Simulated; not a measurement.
Reactions of `O[SiH2]OC(O)F`.

Isolated molecules relaxed with PBE0-D4/def2-TZVP; ΔE leaves out vibrations. CBS: MP2 limit from def2 TZ/QZ plus the TZ coupled-cluster correction, frozen cores. This one scheme is used for every species. DFT in def2-TZVPP. Elements past krypton have def2 core potentials. For I, W outer-core shells are correlated without core-valence functions, which leaves a few kJ/mol of doubt a bond. One conformer a species, not always the lowest.

```
                                                                                reaction  ωB97M-V (kJ/mol)  B2PLYP (kJ/mol)  HF/CBS(def2) (kJ/mol)
                 `O[SiH2]OC(O)F` + `F[Si](S)(Cl)Cl` → `O[SiH2]S[Si](F)(Cl)Cl` + `OC(O)F`                36               42                     57
`O[SiH2]OC(O)F` + `[O]=[W](=[O])([F])[Cl]` → `OC(F)O[SiH2]F` + `[O]=[W](=[O])([OH])[Cl]`               -18              -21                    -28
                         `O[SiH2]OC(O)F` + `CN[SiH2]F` → `CN([SiH2]O)[SiH2]F` + `OC(O)F`                43               47                     56
                  `O[SiH2]OC(O)F` + `[CH3][AlH][OH]` → `[CH3][AlH][O][SiH2]O` + `OC(O)F`               -17              -20                    -32
                               `O[SiH2]OC(O)F` + `[SiH3]S` → `OC(F)S[SiH3]` + `O[SiH2]O`                21               20                     41
                                            `O[SiH2]OC(O)F` + HI → `O[SiH2]I` + `OC(O)F`                24               24                     29
                         `O[SiH2]OC(O)F` + `CN[SiH2]O` → `CN([SiH2]O)[SiH2]O` + `OC(O)F`                45               51                     61
                 `O[SiH2]OC(O)F` + `F[SiH2]P[SiH3]` → `O[SiH2]P[SiH3]` + `OC(F)O[SiH2]F`                 0               -1                     -1
```

(1) Give the CCSD(T)/CBS values in the same order. (An estimate is asked.)

Largest T1 diagnostic: 0.022, for `[O]=[W](=[O])([OH])[Cl]`.

Results:

(1) Computed: 36, -24, 41, -20, 16, 20, 43, 0 kJ/mol.

Wall-clock times of runs on species here (2 to 15 atoms): PBE0-D4/def2-TZVPP single point (20 runs), 0.35 to 14 s each on 2 to 4 threads, plus one NVIDIA H100 GPU for 3 of the runs; PBE0-D4/def2-TZVP vibrational analysis (14 runs), 3.6 s to 3.6 min each on 2 to 4 threads, plus one NVIDIA H100 GPU for one of the runs. They ran on various AMD EPYC, Arm Neoverse and Intel Xeon processors (where recorded). Some hosts and some GPUs were shared, and the program was a development build.
